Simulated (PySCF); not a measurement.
B(Cl)3(OH2) (BCl₃H₂O), SMILES ClB(Cl)Cl.O (of its parts, which are bonded in the computed structure), neutral, multiplicity 1.

Geometry optimised at ωB97X-D3(BJ)/def2-SVP. The structure was generated by enumeration; whether it is a known compound was not checked.

All values below come from ωB97X-D3(BJ)/def2-SVP (PySCF).

Frequencies are harmonic and unscaled.

Problem. Estimate the vibrational spectrum. (An estimate is asked for; the answer gives what the named calculation found.)

Solution. 
| mode | ν (cm⁻¹) | IR (km/mol) | moving atoms (share of kinetic energy) |
|---|---|---|---|
| 1 | 123 | 46.1 | H 92 % |
| 2 | 206 | 3.9 | Cl 74 %, O 22 % |
| 3 | 217 | 5.7 | Cl 73 %, O 17 %, H 10 % |
| 4 | 301 | 0.0 | Cl 53 %, O 27 %, H 14 % |
| 5 | 305 | 11.4 | Cl 56 %, O 30 % |
| 6 | 314 | 5.5 | Cl 49 %, O 38 %, H 9 % |
| 7 | 443 | 21.4 | Cl 51 %, O 35 %, B 10 % |
| 8 | 583 | 173.7 | B 77 %, Cl 22 % |
| 9 | 675 | 270.5 | H 70 %, O 15 %, B 9 % |
| 10 | 705 | 107.3 | H 43 %, B 36 %, Cl 15 % |
| 11 | 940 | 401.5 | B 77 %, H 11 %, Cl 10 % |
| 12 | 997 | 210.4 | B 49 %, H 43 % |
| 13 | 1587 | 112.3 | H 93 % |
| 14 | 3733 | 88.8 | H 96 % |
| 15 | 3824 | 211.7 | H 92 % |
